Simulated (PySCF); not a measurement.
Order these species by their calculated properties.

Species are written as SMILES; each is one conformer at its optimised geometry, gas phase, non-relativistic unless stated; the electronic structure was computed with PySCF and density fitting.

Dipoles, sizes and rotational constants follow the conformer. The torsions of the flexible species, by atom-mapped SMILES:
- `[CH3:1][CH2:2][CH2:3][Si@@H:4]([Cl:5])[CH:6]([CH3:7])[CH3:8]`: C1–C2–C3–Si4 180°, C2–C3–Si4–Cl5 52°, C3–Si4–C6–C7 -172°
- `[SiH3:1][CH2:2][C@H:3]1[CH:4]=[CH:5][O:6][CH:7]=[CH:8][CH2:9]1`: Si1–C2–C3–C4 177°
- `[CH3:1][NH2+:2][CH:3]([CH3:4])[CH3:5]`: C1–N2–C3–C4 -70°
- `[O:1]=[C:2]([O-:3])[CH2:4][S:5][C:6]1=[C:7]([F:8])[CH2:9]1`: O1–C2–C4–S5 1°, C2–C4–S5–C6 -53°, C4–S5–C6–C7 172°
- `[CH2:1]=[CH:2][c:3]1[cH:4][c:5]([O:6][CH3:7])[pH:8][c:9]1[CH3:10]`: C1–C2–C3–C4 0°, C4–C5–O6–C7 175°
- `[CH3:1][CH2:2][c:3]1[cH:4][o:5][c:6]([CH:7]2[CH2:8][CH2:9]2)[p:10]1`: C1–C2–C3–C4 87°, O5–C6–C7–C8 -151°
- `[CH3:1][C:2](=[O:3])[CH2:4][P:5]1[CH:6]=[CH:7][CH2:8][CH:9]=[CH:10]1`: C1–C2–C4–P5 79°, C2–C4–P5–C6 167°
- `[CH2:1]=[CH:2][CH2:3][Si@@H:4]1[CH2:5][CH2:6][C@H:7]1[CH:8]=[O:9]`: C1–C2–C3–Si4 -106°, C2–C3–Si4–C5 -80°, C6–C7–C8–O9 16°
- `[CH3:1][C:2]1=[CH:3][P@@:4](=[O:5])([CH:6]2[CH2:7][CH2:8]2)[CH:9]=[CH:10]1`: C3–P4–C6–C7 -98°
- `[CH3:1][SiH2:2][SiH:3]([NH:4][SiH3:5])[SiH2:6][CH3:7]`: C1–Si2–Si3–N4 31°, Si2–Si3–N4–Si5 61°, Si2–Si3–Si6–C7 44°

The conformers of `C=C1C[C@@H]1[C@@H]1CCO[SiH2]1`, `C=C[C@@H]1C[C@H](C=O)C[SiH2]1` and `C#CCP1CCC(=O)CC1` aren't listed.

Question: Rank by smallest rotational constant, highest first (GFN2-xTB).
A. `C(CSC1CC=1F)(=O)[O-]`
B. `C[NH2+]C(C)C`
C. `[SiH3]C[C@H]1C=COC=CC1`
D. `C([Si@@H](Cl)C(C)C)CC`

Answer: B (2.651 GHz), C (0.807 GHz), A (0.703 GHz), D (0.589 GHz).

Question: Rank by HOMO–LUMO gap, lowest first (PBE0/pcSseg-1 at GFN2-xTB geometries).
A. `CCC1=COC(C2CC2)=P1`
B. `C1[C@@H]([C@@H]2C(C2)=C)[SiH2]OC1`
C. `CCC[Si@@H](Cl)C(C)C`
D. `C=Cc1cc(OC)[pH]c1C`

Answer: D (4.56 eV), A (5.53 eV), B (7.47 eV), C (8.84 eV).

Question: Rank by HOMO energy, lowest first (PBE0/pcSseg-1 at GFN2-xTB geometries).
A. `[C@@H]1(C=O)C[SiH2][C@@H](C1)C=C`
B. `C=Cc1cc(OC)[pH]c1C`
C. `C#CCP1CCC(=O)CC1`
D. `C[NH2+]C(C)C`
E. `C1=CCC=CP1CC(C)=O`

Answer: D (-14.69 eV), C (-7.13 eV), A (-6.92 eV), E (-6.52 eV), B (-5.69 eV).

Question: By how much do the two ends of that ranking differ?

Answer: By 9.00 eV, between `C=Cc1cc(OC)[pH]c1C` and `C[NH2+]C(C)C`.

Question: Rank by dipole moment, lowest first (PBE0/pcSseg-1 at GFN2-xTB geometries).
A. `CC1=C[P@@](=O)(C2CC2)C=C1`
B. `C=CC[Si@@H]1CC[C@H]1C=O`
C. `[SiH3]C[C@H]1C=COC=CC1`
D. `C[SiH2][SiH](N[SiH3])[SiH2]C`

Answer: C (0.49 D), D (0.86 D), B (3.59 D), A (4.51 D).

Question: By how much do the two ends of that ranking differ?

Answer: By 4.02 D, between `CC1=C[P@@](=O)(C2CC2)C=C1` and `[SiH3]C[C@H]1C=COC=CC1`.

Run times: 13 timed runs behind this (PBE0/pcSseg-1 NMR shielding; inputs of 13 to 23 atoms) needed 11 s to 2.7 min of wall time each (median 84 s), on one thread of various Arm Neoverse and Intel Xeon processors (where recorded). Some hosts were shared, so the times are rough.
